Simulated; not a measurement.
Values are calculated unless marked as measured or tabulated.
How relativity changes the ionisation of the rutherfordium ion Rf+ ([Rn] 5f14 6d1 7s2) to Rf2+ ([Rn] 5f14 7s2). Spin-unpolarised spherical Kohn-Sham, PBE, point nucleus unless stated (finite: rms radius 5.9532 fm), a radial shooting solver on a logarithmic mesh with Libxc functionals. A level marked "c x" has the speed of light scaled by that factor and shares open shells by 2j + 1; other Dirac levels either fill j = l - 1/2 first or share by 2j + 1.

| level | E(Rf+) (hartree) | E(Rf2+) (hartree) | IE (eV) | HOMO | <r> HOMO (bohr) |
|---|---|---|---|---|---|
| non-rel. | -34341.3678 | -34340.7528 | 16.734 | 7s | 3.623 |
| scalar-rel. | -38524.5847 | -38524.0821 | 13.674 | 6d | 2.451 |
| scalar-rel., finite nucleus | -38460.6832 | -38460.1796 | 13.704 | 6d | 2.449 |
| Dirac, 2j+1 shares | -38778.7420 | -38778.2391 | 13.683 | 6d5/2 | 2.532 |
| Dirac, low j first | -38778.7662 | -38778.2391 | 14.343 | 6d3/2 | 2.366 |
| Dirac, 2j+1 shares, finite nucleus | -38712.7745 | -38712.2706 | 13.713 | 6d5/2 | 2.530 |
| Dirac, c x 1.5 | -35921.7319 | -35921.1643 | 15.445 | 6d5/2 | 2.361 |
| Dirac, c x 2 | -35178.2391 | -35177.6504 | 16.020 | 7s1/2 | 3.503 |
| Dirac, c x 10 | -34372.6822 | -34372.0683 | 16.706 | 7s1/2 | 3.619 |

NIST Atomic Spectra Database: 14.35 eV (theoretical). The relativistic part of the total energy of Rf+ is -4371 hartree (Dirac, 2j+1 shares, finite nucleus), 13 % of the non-relativistic value. Spin polarisation and multiplet splitting of open shells are left out at every level.

Beside tabulated values, note that relativity, absent from the non-relativistic runs, is large for the heavy elements, and spin-unpolarised runs miss the spin-polarisation part of the exchange energy of open shells, and scalar-relativistic runs lack spin-orbit coupling.

Cost: 18 timed runs behind this took 0.16 to 0.25 s of wall time each (median 0.23 s), on one thread (processor not recorded).
